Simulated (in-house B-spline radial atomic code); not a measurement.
The outermost shell (largest non-relativistic mean radius) with and without relativity; Dirac values are averaged over j. Computed with a B-spline radial code for spherical atoms: non-relativistic Hartree-Fock and Dirac-Hartree-Fock, averages of the configuration (point nuclei without relativity, finite nuclei with it).

```tsv
ion	configuration	outermost shell	radius non-relativistic (bohr)	radius Dirac (bohr)	radius change (%)	level non-relativistic (eV)	level Dirac (eV)	spin-orbit splitting (eV)
Cs4+	[Kr] 4d10 5s2 5p3	5p	1.893	1.8696	-1.2398	-55.748	-56.232	2.166
Ba4+	[Kr] 4d10 5s2 5p4	5p	1.8124	1.7893	-1.2735	-59.005	-59.537	2.5409
La4+	[Kr] 4d10 5s2 5p5	5p	1.7391	1.7164	-1.3106	-62.301	-62.886	2.9559
Ce4+	[Kr] 4d10 5s2 5p6	5p	1.6731	1.6505	-1.3502	-65.638	-66.281	3.4141
Pr4+	[Xe] 4f1	5p	1.6427	1.6179	-1.5077	-66.871	-67.655	3.6836
Nd4+	[Xe] 4f2	5p	1.6142	1.5874	-1.6601	-68.064	-68.988	3.9647
Pm4+	[Xe] 4f3	5p	1.5873	1.5585	-1.8098	-69.223	-70.287	4.2585
Sm4+	[Xe] 4f4	5p	1.5618	1.5312	-1.9583	-70.352	-71.56	4.5658
Eu4+	[Xe] 4f5	5p	1.5375	1.5051	-2.1067	-71.456	-72.811	4.8876
Gd4+	[Xe] 4f6	5p	1.5144	1.4803	-2.256	-72.538	-74.045	5.2247
Tb4+	[Xe] 4f7	5p	1.4923	1.4564	-2.4067	-73.599	-75.264	5.5779
Dy4+	[Xe] 4f8	5p	1.4712	1.4335	-2.5593	-74.644	-76.473	5.9481
Ho4+	[Xe] 4f9	5p	1.4509	1.4115	-2.7142	-75.672	-77.672	6.3363
Er4+	[Xe] 4f10	5p	1.4313	1.3902	-2.8717	-76.685	-78.864	6.7434
Tm4+	[Xe] 4f11	5p	1.4125	1.3697	-3.0322	-77.686	-80.051	7.1703
Yb4+	[Xe] 4f12	5p	1.3944	1.3498	-3.1958	-78.674	-81.235	7.6182
Lu4+	[Xe] 4f13	5p	1.3769	1.3306	-3.3628	-79.651	-82.418	8.088
Hf4+	[Xe] 4f14	5p	1.3599	1.3119	-3.5334	-80.617	-83.6	8.5809
Ta4+	[Xe] 4f14 5d1	5d	1.7161	1.7421	1.5137	-48.286	-47.014	0.75162
W4+	[Xe] 4f14 5d2	5d	1.6418	1.6654	1.4414	-50.865	-49.529	0.91663
Re4+	[Xe] 4f14 5d3	5d	1.5748	1.5964	1.3711	-53.439	-52.042	1.0974
Os4+	[Xe] 4f14 5d4	5d	1.514	1.5337	1.3045	-56.011	-54.553	1.2944
Ir4+	[Xe] 4f14 5d5	5d	1.4585	1.4767	1.242	-58.582	-57.064	1.5086
Pt4+	[Xe] 4f14 5d6	5d	1.4077	1.4244	1.1836	-61.156	-59.577	1.7406
Au4+	[Xe] 4f14 5d7	5d	1.3608	1.3762	1.1288	-63.734	-62.093	1.9912
Hg4+	[Xe] 4f14 5d8	5d	1.3175	1.3317	1.0774	-66.319	-64.615	2.2611
Tl4+	[Xe] 4f14 5d9	5d	1.2772	1.2904	1.0289	-68.911	-67.143	2.5514
Pb4+	[Xe] 4f14 5d10	5d	1.24	1.2522	0.98289	-71.512	-69.678	2.8628
Bi4+	[Xe] 4f14 5d10 6s1	6s	2.2112	1.991	-9.9565	-48.544	-54.524	-
Po4+	[Xe] 4f14 5d10 6s2	6s	2.1288	1.9188	-9.8615	-50.824	-57.016	-
At4+	[Xe] 4f14 5d10 6s2 6p1	6p	2.2718	2.1895	-3.6206	-45.700	-47.027	4.539
Rn4+	[Xe] 4f14 5d10 6s2 6p2	6p	2.1763	2.0977	-3.6132	-48.380	-49.802	5.3028
```

Run times: 64 timed runs behind this took 0.06 to 2.8 s of wall time each (median 0.64 s), on one thread (processor not recorded).
